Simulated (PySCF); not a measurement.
FK, singlet, at a GFN2-xTB geometry (such geometries of metal compounds can be far from the true shape).

Input for PySCF:
```python
from pyscf import gto, scf, dft

mol = gto.Mole()
mol.atom = '''
    K    -0.000000   -0.000000   -0.649928
    F     0.000000    0.000000    1.372071
'''
mol.basis = 'sto-3g'
mol.charge = 0
mol.spin = 0
mol.verbose = 4
mol.build()

mf = dft.RKS(mol)
mf.xc = 'pbe0'
mf.grids.atom_grid = (99, 590)
mf.grids.prune = None
mf.kernel()
```

**Question.** What is the computed Mulliken (on the basis functions themselves) charges in atom order (PySCF with PBE0/STO-3G)?

**Answer.** K1 0.26, F2 -0.26

**Question.** Estimate the total energy that PBE0/STO-3G returns for this input.

**Answer.** -691.8587 Eh

**Question.** Give the number of basis functions at the level PBE0/STO-3G.

**Answer.** 18
